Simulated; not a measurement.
Reaction (formal exchange of groups at the Si–C bond): `S[SiH](Cl)CCl` + `COC(OC)(OC)OC` → `CO[SiH](S)Cl` + `COC(CCl)(OC)OC`

Isolated molecules relaxed with PBE0-D4/def2-TZVP; ΔE leaves out vibrations. CBS: MP2 limit from def2 TZ/QZ plus the TZ coupled-cluster correction, frozen cores. DFT in def2-TZVPP. B3LYP here is the variant with VWN-RPA as its local correlation; programs differ in this. HSE06 is defined as in plane-wave codes. Each species was taken in one conformer, which may not be the lowest.

`S[SiH](Cl)CCl`:

Z-matrix (Å, degrees):
```
Si
Cl 1 2.051
C 1 1.874 2 108.3
S 1 2.121 2 106.3 3 120.1
H 1 1.479 2 108.6 3 -118.2
Cl 3 1.787 1 107.4 2 -178.5
H 3 1.090 1 112.3 2 62.8
H 3 1.091 1 111.7 2 -60.5
H 4 1.347 1 92.1 2 -174.1
```

`COC(OC)(OC)OC`:

Cartesian coordinates in Å:
```
C 1.705 -1.028 1.272
O 0.837 0.075 1.096
C 0.000 0.000 0.000
O -0.719 1.177 -0.062
C 0.055 2.360 -0.081
O 0.785 -0.210 -1.116
C 0.079 -0.382 -2.330
O -0.902 -1.042 0.083
C -1.839 -0.950 1.139
H 2.158 -0.903 2.255
H 2.483 -1.044 0.507
H 1.153 -1.972 1.244
H -0.636 3.171 -0.308
H 0.828 2.313 -0.854
H 0.527 2.539 0.887
H 0.827 -0.358 -3.122
H -0.446 -1.339 -2.349
H -0.641 0.426 -2.485
H -2.565 -0.155 0.955
H -1.339 -0.767 2.094
H -2.350 -1.912 1.176
```

`CO[SiH](S)Cl`:

```xyz
10

C     1.453   -0.120    0.638
O     0.202    0.534    0.706
Si   -1.168   -0.046    0.048
S    -0.992   -0.415   -2.036
Cl   -2.578    1.369    0.456
H     1.737   -0.326   -0.399
H     1.437   -1.063    1.194
H     2.197    0.538    1.087
H    -1.578   -1.339    0.636
H    -0.712    0.867   -2.329
```

`COC(CCl)(OC)OC`:

Cartesian coordinates in Å:
```
C 1.802 -0.732 -0.815
O 0.947 0.232 -0.240
C -0.258 -0.245 0.256
C -0.120 -1.401 1.249
Cl 0.986 -1.021 2.580
O -1.054 -0.799 -0.741
C -1.479 0.108 -1.741
O -0.933 0.818 0.833
C -0.213 1.980 1.205
H 1.267 -1.365 -1.529
H 2.580 -0.179 -1.340
H 2.272 -1.356 -0.048
H -1.103 -1.596 1.671
H 0.246 -2.297 0.751
H -2.147 0.866 -1.325
H -2.015 -0.485 -2.480
H -0.628 0.601 -2.219
H -0.931 2.603 1.737
H 0.623 1.747 1.865
H 0.159 2.521 0.331
```

```csv
level,ΔE (kJ/mol),difference from CCSD(T)/CBS
LDA (SPW92),-71.3,13.3
PBE-D4,-72.7,11.9
revPBE-D4,-73.6,11.0
BLYP-D4,-82.1,2.5
r2SCAN-D4,-77.7,6.9
B97M-V,-80.4,4.2
B3LYP-D4,-82.3,2.3
r2SCAN0-D4,-77.9,6.7
BHLYP-D4,-83.4,1.2
CAM-B3LYP-D4,-82.9,1.7
ωB97X-V,-78.7,5.9
ωB97M-V,-79.4,5.2
B2PLYP,-83.3,1.3
PBE-QIDH,-78.6,6.0
PBE,-71.2,13.4
revPBE,-70.0,14.6
BLYP,-78.9,5.7
r2SCAN,-77.3,7.3
PBE0,-72.6,12.0
r2SCANh,-77.4,7.2
r2SCAN0,-77.4,7.2
HSE06,-72.4,12.2
BHLYP,-82.1,2.5
CAM-B3LYP,-81.5,3.1
LC-ωPBE,-75.9,8.7
RPA@PBE/def2-TZVPP,-81.1,3.5
HF/def2-SVP,-64.4,20.2
MP2/def2-SVP,-74.0,10.6
CCSD/def2-SVP,-69.6,15.0
CCSD(T)/def2-SVP,-69.1,15.5
HF/def2-TZVPP,-81.6,3.0
MP2/def2-TZVPP,-87.1,-2.5
SCS-MP2/def2-TZVPP,-87.0,-2.4
CCSD/def2-TZVPP,-82.6,2.0
CCSD(T)/def2-TZVPP,-81.9,2.7
HF/def2-QZVPP,-83.1,1.5
MP2/def2-QZVPP,-89.1,-4.5
SCS-MP2/def2-QZVPP,-89.0,-4.4
HF/CBS(def2),-83.3,1.3
MP2/CBS(def2),-89.7,-5.1
CCSD(T)/CBS,-84.6,0
```

Largest T1 diagnostic among the species: 0.011.

At CCSD(T), def2-SVP lies +15.5 kJ/mol from the extrapolated value and def2-TZVPP +2.7 kJ/mol. Leaving LDA and LC-ωPBE aside and taking each functional with its dispersion term where it has one, the values spread over 10.7 kJ/mol, from BHLYP-D4 to PBE-D4. From BLYP to BHLYP (50 % exact exchange), in def2-TZVPP and without D4, ΔE moves by −3.2 kJ/mol.

CCSD(T)/CBS has its own doubt, a few kJ/mol and more with outer-core shells, so smaller differences from it don't rank the levels.

Wall-clock times of runs on species here (9 to 21 atoms): BLYP-D4/def2-TZVPP single point (4 runs), 2.5 to 14 s each on 2 to 4 threads, plus one NVIDIA H100 GPU for 2 of the runs; PBE-D4/def2-TZVPP single point (4 runs), 2.8 to 9.5 s each on 2 to 4 threads, plus one NVIDIA H100 GPU for 2 of the runs; CAM-B3LYP-D4/def2-TZVPP single point (4 runs), 3.6 to 9 s each on 2 to 4 threads, plus one NVIDIA H100 GPU for 2 of the runs; B3LYP-D4/def2-TZVPP single point (4 runs), 6 to 13 s each on 2 to 4 threads, plus one NVIDIA H100 GPU for 2 of the runs; MP2/def2-QZVPP single point (4 runs), 9.5 to 21 s each on 2 to 4 threads, plus one NVIDIA H100 GPU for 3 of the runs; PBE0-D4/def2-TZVP vibrational analysis (2 runs), 2.1 to 2.5 min each on 2 to 4 threads, plus one NVIDIA H100 GPU for one of the runs. They ran on AMD EPYC 7R13 or Arm Neoverse V1 (where recorded). Some hosts and some GPUs were shared, and the program was a development build.
